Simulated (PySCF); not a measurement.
CH₆AlClO, neutral, multiplicity 1.

```xyz
10

Al     1.0750     0.1468     0.3489
H      1.0718     0.5581     1.8879
H      2.2827     0.5417    -0.6111
Cl     0.0364    -1.6908    -0.0582
C     -1.6511     1.3934    -0.0963
O     -0.2627     1.3779    -0.4293
H     -1.8325     2.0083     0.7976
H     -1.9252     0.3504     0.1036
H     -2.2344     1.7661    -0.9493
H      0.0519     2.2271    -0.7626
```
Charge 0, spin multiplicity 1.

The structure is a stationary point at PBE0-D3(BJ)/def2-SVP.

Calculation: PBE0/pcSseg-1 (PySCF). Non-relativistic, no solvent.

Computed absolute GIAO shielding of each atom: isotropic value and principal components (ppm):
```json
[
 {"atom": "Al1", "σ(iso)": "417.2", "σ11": "384.3", "σ22": "405.5", "σ33": "461.8", "span": "77.5"},
 {"atom": "H2", "σ(iso)": "27.0", "σ11": "23.9", "σ22": "24.9", "σ33": "32.2", "span": "8.2"},
 {"atom": "H3", "σ(iso)": "27.1", "σ11": "23.8", "σ22": "25.0", "σ33": "32.4", "span": "8.6"},
 {"atom": "Cl4", "σ(iso)": "989.0", "σ11": "871.9", "σ22": "1031.5", "σ33": "1063.6", "span": "191.6"},
 {"atom": "C5", "σ(iso)": "131.7", "σ11": "99.1", "σ22": "112.8", "σ33": "183.2", "span": "84.0"},
 {"atom": "O6", "σ(iso)": "315.0", "σ11": "270.9", "σ22": "288.2", "σ33": "386.0", "span": "115.1"},
 {"atom": "H7", "σ(iso)": "27.7", "σ11": "23.8", "σ22": "25.4", "σ33": "34.0", "span": "10.3"},
 {"atom": "H8", "σ(iso)": "26.6", "σ11": "21.4", "σ22": "28.3", "σ33": "30.3", "span": "8.9"},
 {"atom": "H9", "σ(iso)": "27.7", "σ11": "23.7", "σ22": "25.3", "σ33": "34.0", "span": "10.3"},
 {"atom": "H10", "σ(iso)": "29.6", "σ11": "19.1", "σ22": "25.9", "σ33": "43.8", "span": "24.8"}
]
```
